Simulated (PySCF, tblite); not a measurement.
Parent: `[F:1][C:2]([F:3])([F:4])[c:5]1[cH:6][s:7][n:8][n:9]1`, C3HF3N2S.

The geometries are computed with GFN2-xTB (gas phase). One conformer each, not checked by frequencies here.

```tsv
coordinate of the parent	value
F1–C2	1.338 Å
C2–F3	1.338 Å
C2–F4	1.344 Å
C2–C5	1.497 Å
C5–C6	1.378 Å
C6–S7	1.700 Å
S7–N8	1.656 Å
N8–N9	1.250 Å
C5–N9	1.345 Å
F1–C2–F3	107.0°
F1–C2–F4	106.7°
F1–C2–C5	112.4°
F3–C2–F4	106.7°
F3–C2–C5	112.4°
F4–C2–C5	111.2°
C2–C5–C6	126.4°
C2–C5–N9	120.6°
C6–C5–N9	113.0°
C5–C6–S7	107.5°
C6–S7–N8	91.5°
S7–N8–N9	113.7°
C5–N9–N8	114.4°
```

Task: How does the shared frame change in `[F:1][C:2]([F:3])([F:4])[c:5]1[n:6][n:7][s:8][c:9]1[CH:10]1[CH2:11][CH2:12]1` with S8–C9–C10–C11 -34°, C6H5F3N2S? Atoms pair as F1 = F3, C2 = C2, F3 = F4, F4 = F1, C5 = C5, C6 = C9, S7 = S8, N8 = N7, N9 = N6 (parent first).

Result: 
| parent | relative | value in the relative | change |
| --- | --- | --- | --- |
| F1–C2 | F3–C2 | 1.350 Å | +0.012 |
| C2–F3 | C2–F4 | 1.328 Å | -0.010 |
| C2–F4 | C2–F1 | 1.350 Å | +0.006 |
| C2–C5 | C2–C5 | 1.492 Å | -0.005 |
| C5–C6 | C5–C9 | 1.389 Å | +0.011 |
| C6–S7 | C9–S8 | 1.719 Å | +0.019 |
| S7–N8 | S8–N7 | 1.659 Å | +0.003 |
| N8–N9 | N7–N6 | 1.250 Å | 0.000 |
| C5–N9 | C5–N6 | 1.342 Å | -0.003 |
| F1–C2–F3 | F3–C2–F4 | 107.1° | +0.1 |
| F1–C2–F4 | F3–C2–F1 | 105.3° | -1.4 |
| F1–C2–C5 | F3–C2–C5 | 111.8° | -0.6 |
| F3–C2–F4 | F4–C2–F1 | 107.1° | +0.4 |
| F3–C2–C5 | F4–C2–C5 | 113.4° | +1.0 |
| F4–C2–C5 | F1–C2–C5 | 111.8° | +0.6 |
| C2–C5–C6 | C2–C5–C9 | 125.0° | -1.4 |
| C2–C5–N9 | C2–C5–N6 | 121.3° | +0.7 |
| C6–C5–N9 | C9–C5–N6 | 113.7° | +0.7 |
| C5–C6–S7 | C5–C9–S8 | 106.2° | -1.3 |
| C6–S7–N8 | C9–S8–N7 | 91.9° | +0.4 |
| S7–N8–N9 | S8–N7–N6 | 113.5° | -0.2 |
| C5–N9–N8 | C5–N6–N7 | 114.7° | +0.3 |

Of the parent's bonds, C6–S7 changes most (+0.019 Å). Bonds of the relative outside the shared frame: C9–C10 1.452, C10–C11 1.512, C11–C12 1.486, C10–C12 1.512 Å. Point group Cs → Cs.

Task: How does the shared frame change in `[CH:1]#[C:2][c:3]1[s:4][n:5][n:6][c:7]1[C:8]([F:9])([F:10])[F:11]`, C5HF3N2S? Atoms pair as F1 = F9, C2 = C8, F3 = F11, F4 = F10, C5 = C7, C6 = C3, S7 = S4, N8 = N5, N9 = N6 (parent first).

Result: 
```
  parent    relative  value in the relative  change
   F1–C2       F9–C8                1.330 Å  -0.008
   C2–F3      C8–F11                1.346 Å  +0.008
   C2–F4      C8–F10                1.346 Å  +0.002
   C2–C5       C8–C7                1.495 Å  -0.002
   C5–C6       C7–C3                1.393 Å  +0.015
   C6–S7       C3–S4                1.722 Å  +0.022
   S7–N8       S4–N5                1.654 Å  -0.002
   N8–N9       N5–N6                1.254 Å  +0.004
   C5–N9       C7–N6                1.337 Å  -0.008
F1–C2–F3   F9–C8–F11                 107.1°    +0.1
F1–C2–F4   F9–C8–F10                 107.1°    +0.4
F1–C2–C5    F9–C8–C7                 112.9°    +0.5
F3–C2–F4  F11–C8–F10                 105.9°    -0.8
F3–C2–C5   F11–C8–C7                 111.8°    -0.6
F4–C2–C5   F10–C8–C7                 111.6°    +0.4
C2–C5–C6    C8–C7–C3                 124.5°    -1.9
C2–C5–N9    C8–C7–N6                 122.2°    +1.6
C6–C5–N9    C3–C7–N6                 113.3°    +0.3
C5–C6–S7    C7–C3–S4                 106.5°    -1.0
C6–S7–N8    C3–S4–N5                  91.4°    -0.1
S7–N8–N9    S4–N5–N6                 114.1°    +0.4
C5–N9–N8    C7–N6–N5                 114.7°    +0.3
```

Of the parent's bonds, C6–S7 changes most (+0.022 Å). Bonds of the relative outside the shared frame: C1≡C2 1.202, C2–C3 1.393 Å.

Task: How does the shared frame change in `[CH3:1][C:2]([CH3:3])([CH3:4])[c:5]1[cH:6][s:7][n:8][n:9]1`, C6H10N2S? Atoms pair as C2 = C2, C5 = C5, C6 = C6, S7 = S7, N8 = N8, N9 = N9 (parent first).

Result: 
```csv
parent,relative,value in the relative,change
C2–C5,C2–C5,1.503 Å,+0.006
C5–C6,C5–C6,1.374 Å,-0.004
C6–S7,C6–S7,1.707 Å,+0.007
S7–N8,S7–N8,1.662 Å,+0.006
N8–N9,N8–N9,1.251 Å,+0.001
C5–N9,C5–N9,1.350 Å,+0.005
C2–C5–C6,C2–C5–C6,129.0°,+2.6
C2–C5–N9,C2–C5–N9,119.5°,-1.1
C6–C5–N9,C6–C5–N9,111.5°,-1.5
C5–C6–S7,C5–C6–S7,108.7°,+1.2
C6–S7–N8,C6–S7–N8,90.9°,-0.6
S7–N8–N9,S7–N8–N9,113.2°,-0.5
C5–N9–N8,C5–N9–N8,115.7°,+1.3
```

Of the parent's bonds, C2–C5, C6–S7 and S7–N8 change most and about equally (+0.006 to +0.007 Å). Bonds of the relative outside the shared frame: C1–C2 1.529, C2–C3 1.533, C2–C4 1.533 Å. Point group Cs → Cs.

Task: How does the shared frame change in `[CH3:1][O:2][C:3](=[O:4])[c:5]1[s:6][n:7][n:8][c:9]1[C:10]([F:11])([F:12])[F:13]` with C1–O2–C3–O4 0°, O2–C3–C5–S6 180°, C5H3F3N2O2S? Atoms pair as F1 = F11, C2 = C10, F3 = F13, F4 = F12, C5 = C9, C6 = C5, S7 = S6, N8 = N7, N9 = N8 (parent first).

Result: 
```json
{"parent": "F1–C2", "relative": "F11–C10", "value in the relative": "1.342 Å", "change": "+0.004"}
{"parent": "C2–F3", "relative": "C10–F13", "value in the relative": "1.332 Å", "change": "-0.006"}
{"parent": "C2–F4", "relative": "C10–F12", "value in the relative": "1.342 Å", "change": "-0.002"}
{"parent": "C2–C5", "relative": "C10–C9", "value in the relative": "1.500 Å", "change": "+0.003"}
{"parent": "C5–C6", "relative": "C9–C5", "value in the relative": "1.390 Å", "change": "+0.012"}
{"parent": "C6–S7", "relative": "C5–S6", "value in the relative": "1.713 Å", "change": "+0.013"}
{"parent": "S7–N8", "relative": "S6–N7", "value in the relative": "1.641 Å", "change": "-0.015"}
{"parent": "N8–N9", "relative": "N7–N8", "value in the relative": "1.258 Å", "change": "+0.008"}
{"parent": "C5–N9", "relative": "C9–N8", "value in the relative": "1.340 Å", "change": "-0.005"}
{"parent": "F1–C2–F3", "relative": "F11–C10–F13", "value in the relative": "106.8°", "change": "-0.2"}
{"parent": "F1–C2–F4", "relative": "F11–C10–F12", "value in the relative": "106.8°", "change": "+0.1"}
{"parent": "F1–C2–C5", "relative": "F11–C10–C9", "value in the relative": "112.0°", "change": "-0.4"}
{"parent": "F3–C2–F4", "relative": "F13–C10–F12", "value in the relative": "106.8°", "change": "+0.1"}
{"parent": "F3–C2–C5", "relative": "F13–C10–C9", "value in the relative": "112.0°", "change": "-0.4"}
{"parent": "F4–C2–C5", "relative": "F12–C10–C9", "value in the relative": "112.0°", "change": "+0.8"}
{"parent": "C2–C5–C6", "relative": "C10–C9–C5", "value in the relative": "127.0°", "change": "+0.6"}
{"parent": "C2–C5–N9", "relative": "C10–C9–N8", "value in the relative": "120.1°", "change": "-0.5"}
{"parent": "C6–C5–N9", "relative": "C5–C9–N8", "value in the relative": "112.9°", "change": "-0.1"}
{"parent": "C5–C6–S7", "relative": "C9–C5–S6", "value in the relative": "106.9°", "change": "-0.6"}
{"parent": "C6–S7–N8", "relative": "C5–S6–N7", "value in the relative": "91.6°", "change": "+0.1"}
{"parent": "S7–N8–N9", "relative": "S6–N7–N8", "value in the relative": "114.2°", "change": "+0.5"}
{"parent": "C5–N9–N8", "relative": "C9–N8–N7", "value in the relative": "114.4°", "change": "0.0"}
```

Of the parent's bonds, S7–N8 changes most (-0.015 Å). Bonds of the relative outside the shared frame: C1–O2 1.423, O2–C3 1.325, C3=O4 1.204, C3–C5 1.479 Å. Point group Cs → Cs.

Task: How does the shared frame change in `[CH3:1][S:2][c:3]1[s:4][n:5][n:6][c:7]1[C:8]([F:9])([F:10])[F:11]` with C1–S2–C3–S4 -1°, C4H3F3N2S2? Atoms pair as F1 = F9, C2 = C8, F3 = F10, F4 = F11, C5 = C7, C6 = C3, S7 = S4, N8 = N5, N9 = N6 (parent first).

Result: 
```csv
parent,relative,value in the relative,change
F1–C2,F9–C8,1.330 Å,-0.008
C2–F3,C8–F10,1.347 Å,+0.009
C2–F4,C8–F11,1.346 Å,+0.002
C2–C5,C8–C7,1.493 Å,-0.004
C5–C6,C7–C3,1.396 Å,+0.018
C6–S7,C3–S4,1.726 Å,+0.026
S7–N8,S4–N5,1.663 Å,+0.007
N8–N9,N5–N6,1.251 Å,+0.001
C5–N9,C7–N6,1.336 Å,-0.009
F1–C2–F3,F9–C8–F10,107.0°,0.0
F1–C2–F4,F9–C8–F11,107.0°,+0.3
F1–C2–C5,F9–C8–C7,112.8°,+0.4
F3–C2–F4,F10–C8–F11,105.8°,-0.9
F3–C2–C5,F10–C8–C7,111.8°,-0.6
F4–C2–C5,F11–C8–C7,111.9°,+0.7
C2–C5–C6,C8–C7–C3,125.1°,-1.3
C2–C5–N9,C8–C7–N6,121.6°,+1.0
C6–C5–N9,C3–C7–N6,113.3°,+0.3
C5–C6–S7,C7–C3–S4,106.3°,-1.2
C6–S7–N8,C3–S4–N5,91.5°,0.0
S7–N8–N9,S4–N5–N6,113.5°,-0.2
C5–N9–N8,C7–N6–N5,115.4°,+1.0
```

Of the parent's bonds, C6–S7 changes most (+0.026 Å). Bonds of the relative outside the shared frame: C1–S2 1.817, S2–C3 1.720 Å. Point group Cs → C1.

Run times: 4 of the runs behind this (inputs of 10 to 19 atoms) took 0.22 to 23 s of wall time each, on one thread of Arm Neoverse V2 (where recorded). Some hosts were shared with other jobs, which can slow a run.
